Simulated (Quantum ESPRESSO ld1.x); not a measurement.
The neptunium ion Np28+, configuration [Kr] 4d10 4f14 5s2 5p3 (the NIST ground configuration).

Calculated with ld1.x of Quantum ESPRESSO 7.5: Dirac Kohn-Sham, LDA (Slater exchange, Perdew-Zunger correlation), spin-unpolarised, spherical densities, point nucleus; open shells are shared between the two j in proportion to 2j + 1.

Energy parts (Ry):
| part | energy |
|---|---|
| total | -57067.87 |
| kinetic | 70582.40 |
| electron-nucleus | -144215.08 |
| Hartree | 17452.05 |
| exchange-correlation | -887.24 |

Orbitals (lengths in bohr, moments of r in powers of bohr; r(max) is where P^2 peaks):
orbital  occ.  eigenvalue (Ry)      <r>  r(max)       <r^4>
1s1/2       2         -8792.66  0.01342  0.0079   1.847e-07
2s1/2       2         -1694.86  0.05556   0.048  0.00002491
2p1/2       2         -1637.02  0.04494   0.035  0.00001421
2p3/2       4         -1340.06  0.05530   0.043  0.00002732
3s1/2       2         -470.240   0.1446   0.135   0.0008829
3p1/2       2         -444.016   0.1358   0.124   0.0007470
3p3/2       4         -375.217   0.1544   0.142    0.001201
3d3/2       4         -333.972   0.1329   0.110   0.0007556
3d5/2       6         -320.067   0.1384   0.114   0.0008652
4s1/2       2         -159.953   0.3125   0.300     0.01739
4p1/2       2         -148.087   0.3102   0.295     0.01755
4p3/2       4         -129.717   0.3459   0.330     0.02666
4d3/2       4         -110.882   0.3405   0.317     0.02709
4d5/2       6         -107.469   0.3509   0.325     0.03028
4f5/2       6         -82.7037   0.3344   0.275     0.02877
4f7/2       8         -81.7808   0.3392   0.279     0.03026
5s1/2       2         -73.0099   0.6092   0.597      0.2321
5p1/2       1         -67.9946   0.6226   0.611      0.2570
5p3/2       2         -62.3996   0.6764   0.667      0.3549

The highest occupied level is 5p3/2 at -848.99 eV. For comparison, the ionisation energy in NIST's Atomic Spectra Database is 880 eV (theoretical). In exact Kohn-Sham theory the highest level is minus the ionisation energy; the functional's error, spin-orbit coupling or QED terms that a run lacks, the filling of open shells and the uncertainty of a tabulated value can all part the two.

Beside tabulated values, note that spin-unpolarised runs miss the spin-polarisation part of the exchange energy of open shells.

The calculation behind this took 1 s of wall time on one thread (processor not recorded).
